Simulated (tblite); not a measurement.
Parent: `[CH3:1][S:2][SiH2:3][C:4]1=[CH:5][CH2:6][C@@H:7]1[F:8]` with C1–S2–Si3–C4 57°, S2–Si3–C4–C5 69°, C5H9FSSi.

Computed geometry: GFN2-xTB, gas phase. One conformer each, not checked by frequencies here.

```json
{"coordinate of the parent": "C1–S2", "value": "1.823 Å"}
{"coordinate of the parent": "S2–Si3", "value": "2.146 Å"}
{"coordinate of the parent": "Si3–C4", "value": "1.875 Å"}
{"coordinate of the parent": "C4=C5", "value": "1.340 Å"}
{"coordinate of the parent": "C5–C6", "value": "1.501 Å"}
{"coordinate of the parent": "C6–C7", "value": "1.546 Å"}
{"coordinate of the parent": "C7–F8", "value": "1.374 Å"}
{"coordinate of the parent": "C4–C7", "value": "1.517 Å"}
{"coordinate of the parent": "C1–S2–Si3", "value": "100.0°"}
{"coordinate of the parent": "S2–Si3–C4", "value": "109.0°"}
{"coordinate of the parent": "Si3–C4–C5", "value": "137.1°"}
{"coordinate of the parent": "Si3–C4–C7", "value": "130.7°"}
{"coordinate of the parent": "C5–C4–C7", "value": "92.1°"}
{"coordinate of the parent": "C4–C5–C6", "value": "95.7°"}
{"coordinate of the parent": "C5–C6–C7", "value": "85.1°"}
{"coordinate of the parent": "C6–C7–F8", "value": "115.0°"}
{"coordinate of the parent": "C4–C7–C6", "value": "87.0°"}
{"coordinate of the parent": "C4–C7–F8", "value": "115.7°"}
```

How does the shared frame change in `[CH3:1][CH2:2][C@:3]1([F:4])[CH2:5][CH:6]=[C:7]1[SiH2:8][S:9][CH3:10]` with C1–C2–C3–F4 62°, C6–C7–Si8–S9 -24°, C7–Si8–S9–C10 -179°, C7H13FSSi? Atoms pair as C1 = C10, S2 = S9, Si3 = Si8, C4 = C7, C5 = C6, C6 = C5, C7 = C3, F8 = F4 (parent first).

```
   parent    relative  value in the relative  change
    C1–S2      C10–S9                1.818 Å  -0.005
   S2–Si3      S9–Si8                2.147 Å  +0.001
   Si3–C4      Si8–C7                1.858 Å  -0.017
    C4=C5       C7=C6                1.339 Å  -0.001
    C5–C6       C6–C5                1.501 Å   0.000
    C6–C7       C5–C3                1.552 Å  +0.006
    C7–F8       C3–F4                1.387 Å  +0.013
    C4–C7       C7–C3                1.518 Å  +0.001
C1–S2–Si3  C10–S9–Si8                  99.1°    -0.9
S2–Si3–C4   S9–Si8–C7                 105.2°    -3.8
Si3–C4–C5   Si8–C7–C6                 137.0°    -0.1
Si3–C4–C7   Si8–C7–C3                 130.4°    -0.3
 C5–C4–C7    C6–C7–C3                  92.5°    +0.4
 C4–C5–C6    C7–C6–C5                  95.6°    -0.1
 C5–C6–C7    C6–C5–C3                  85.2°    +0.1
 C6–C7–F8    C5–C3–F4                 113.1°    -1.9
 C4–C7–C6    C7–C3–C5                  86.6°    -0.4
 C4–C7–F8    C7–C3–F4                 113.5°    -2.2
```

Of the parent's bonds, Si3–C4 changes most (-0.017 Å). Bonds of the relative outside the shared frame: C1–C2 1.525, C2–C3 1.520 Å. Point group C1 → C1.

How does the shared frame change in `[CH3:1][CH2:2][S:3][SiH2:4][C:5]1=[CH:6][CH2:7][C@@H:8]1[F:9]` with C1–C2–S3–Si4 -75°, C2–S3–Si4–C5 -169°, S3–Si4–C5–C6 -9°, C6H11FSSi? Atoms pair as C1 = C2, S2 = S3, Si3 = Si4, C4 = C5, C5 = C6, C6 = C7, C7 = C8, F8 = F9 (parent first).

| parent | relative | value in the relative | change |
| --- | --- | --- | --- |
| C1–S2 | C2–S3 | 1.830 Å | +0.007 |
| S2–Si3 | S3–Si4 | 2.144 Å | -0.002 |
| Si3–C4 | Si4–C5 | 1.859 Å | -0.016 |
| C4=C5 | C5=C6 | 1.339 Å | -0.001 |
| C5–C6 | C6–C7 | 1.501 Å | 0.000 |
| C6–C7 | C7–C8 | 1.547 Å | +0.001 |
| C7–F8 | C8–F9 | 1.373 Å | -0.001 |
| C4–C7 | C5–C8 | 1.512 Å | -0.005 |
| C1–S2–Si3 | C2–S3–Si4 | 101.1° | +1.1 |
| S2–Si3–C4 | S3–Si4–C5 | 104.9° | -4.1 |
| Si3–C4–C5 | Si4–C5–C6 | 137.3° | +0.2 |
| Si3–C4–C7 | Si4–C5–C8 | 130.2° | -0.5 |
| C5–C4–C7 | C6–C5–C8 | 92.4° | +0.3 |
| C4–C5–C6 | C5–C6–C7 | 95.4° | -0.3 |
| C5–C6–C7 | C6–C7–C8 | 85.1° | 0.0 |
| C6–C7–F8 | C7–C8–F9 | 115.3° | +0.3 |
| C4–C7–C6 | C5–C8–C7 | 86.9° | -0.1 |
| C4–C7–F8 | C5–C8–F9 | 115.9° | +0.2 |

Of the parent's bonds, Si3–C4 changes most (-0.016 Å). Bonds of the relative outside the shared frame: C1–C2 1.515 Å. Point group C1 → C1.

How does the shared frame change in `[CH3:1][S:2][SiH2:3][C:4]1=[CH:5][CH2:6][CH2:7]1` with C1–S2–Si3–C4 -62°, S2–Si3–C4–C5 -15°, C5H10SSi? Atoms pair as C1 = C1, S2 = S2, Si3 = Si3, C4 = C4, C5 = C5, C6 = C6, C7 = C7 (parent first).

```csv
parent,relative,value in the relative,change
C1–S2,C1–S2,1.821 Å,-0.002
S2–Si3,S2–Si3,2.151 Å,+0.005
Si3–C4,Si3–C4,1.868 Å,-0.007
C4=C5,C4=C5,1.341 Å,+0.001
C5–C6,C5–C6,1.498 Å,-0.003
C6–C7,C6–C7,1.548 Å,+0.002
C4–C7,C4–C7,1.516 Å,-0.001
C1–S2–Si3,C1–S2–Si3,100.0°,0.0
S2–Si3–C4,S2–Si3–C4,109.3°,+0.3
Si3–C4–C5,Si3–C4–C5,135.6°,-1.5
Si3–C4–C7,Si3–C4–C7,131.5°,+0.8
C5–C4–C7,C5–C4–C7,92.9°,+0.8
C4–C5–C6,C4–C5–C6,95.0°,-0.7
C5–C6–C7,C5–C6–C7,85.8°,+0.7
C4–C7–C6,C4–C7–C6,86.3°,-0.7
```

Of the parent's bonds, Si3–C4 changes most (-0.007 Å). Point group C1 → C1.

How does the shared frame change in `[F:1][C@@H:2]1[CH2:3][CH:4]=[C:5]1[SiH2:6][SH:7]` with C4–C5–Si6–S7 4°, C5–Si6–S7–H -52°, C4H7FSSi? Atoms pair as S2 = S7, Si3 = Si6, C4 = C5, C5 = C4, C6 = C3, C7 = C2, F8 = F1 (parent first).

```
   parent   relative  value in the relative  change
   S2–Si3     S7–Si6                2.153 Å  +0.007
   Si3–C4     Si6–C5                1.867 Å  -0.008
    C4=C5      C5=C4                1.340 Å   0.000
    C5–C6      C4–C3                1.500 Å  -0.001
    C6–C7      C3–C2                1.547 Å  +0.001
    C7–F8      C2–F1                1.372 Å  -0.002
    C4–C7      C5–C2                1.514 Å  -0.003
S2–Si3–C4  S7–Si6–C5                 107.9°    -1.1
Si3–C4–C5  Si6–C5–C4                 137.6°    +0.5
Si3–C4–C7  Si6–C5–C2                 130.2°    -0.5
 C5–C4–C7   C4–C5–C2                  92.3°    +0.2
 C4–C5–C6   C5–C4–C3                  95.5°    -0.2
 C5–C6–C7   C4–C3–C2                  85.1°     0.0
 C6–C7–F8   C3–C2–F1                 115.3°    +0.3
 C4–C7–C6   C5–C2–C3                  86.9°    -0.1
 C4–C7–F8   C5–C2–F1                 115.9°    +0.2
```

Of the parent's bonds, S2–Si3 and Si3–C4 change most and about equally (-0.008 to +0.007 Å). Point group C1 → C1.

Cost: 5 timed runs behind this (GFN2-xTB geometry optimisation; inputs of 14 to 23 atoms) took 0.79 to 2.8 s of wall time each (median 1.9 s), on one thread of Arm Neoverse N1 or Arm Neoverse V2. The hosts were shared, so the times are rough.
